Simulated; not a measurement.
C₅H₁₅AsSi (`CC[As]([SiH3])C(C)C`), 22 atoms. Total charge 0; spin multiplicity 1. Correlated methods include outer-core shells of As, which these sets cover unevenly. Scalar relativity is left out up to krypton. Hardware: A = 4 threads of an AMD EPYC 7R13 on a shared host and a share of an NVIDIA H100 80 GB; B = 4 threads of an AMD EPYC 7R13 on a shared host. Correlated methods freeze the cores.

Task: How many basis functions does each run have, and how long does it take? RKS ωB97M-V/def2-SVP energy [B]; RHF-CCSD(T)/def2-TZVPP energy [A]; RKS PBE0-D4/def2-QZVPP energy [A]; RKS ωB97M-V/def2-QZVPP energy [A]; RKS B2PLYP (frozen core)/def2-TZVPP energy [A]; RHF-MP2/def2-QZVPP energy [A]; RKS LC-ωPBE/def2-TZVPP energy [A]; RKS PBE0-D4/def2-TZVP relaxation (8 steps) [A]; RKS PBE0-D4/def2-SVP energy [B]; direct RPA on PBE orbitals/def2-TZVPP energy [A]; RKS SPW92 (LDA)/def2-TZVPP energy [A]; RHF-CCSD(T)/def2-SVP energy [A]. (An estimate is asked.)

Result: the program gave: Other jobs shared the machine, so times are rough.

| level | job | functions | wall time | peak host memory (GiB) |
| --- | --- | --- | --- | --- |
| RKS SPW92 (LDA)/def2-TZVPP | energy [A] | 455 | 3 s | 0.91 |
| RKS PBE0-D4/def2-SVP | energy [B] | 195 | 3.6 s | 0.9 |
| direct RPA on PBE orbitals/def2-TZVPP | energy [A] | 455 | 4.1 s | 2.2 |
| RKS PBE0-D4/def2-QZVPP | energy [A] | 894 | 4.2 s | 1.4 |
| RKS LC-ωPBE/def2-TZVPP | energy [A] | 455 | 6 s | 0.95 |
| RHF-CCSD(T)/def2-SVP | energy [A] | 195 | 6.5 s | 0.8 |
| RKS ωB97M-V/def2-QZVPP | energy [A] | 894 | 8 s | 1.6 |
| RKS B2PLYP (frozen core)/def2-TZVPP | energy [A] | 455 | 8.5 s | 2.2 |
| RKS ωB97M-V/def2-SVP | energy [B] | 195 | 10 s | 1.1 |
| RHF-MP2/def2-QZVPP | energy [A] | 894 | 13 s | 1.5 |
| RKS PBE0-D4/def2-TZVP | relaxation (8 steps) [A] | 330 | 21 s | 1 |
| RHF-CCSD(T)/def2-TZVPP | energy [A] | 455 | 44 s | 0.9 |

LC-ωPBE has ω = 0.4 bohr⁻¹.
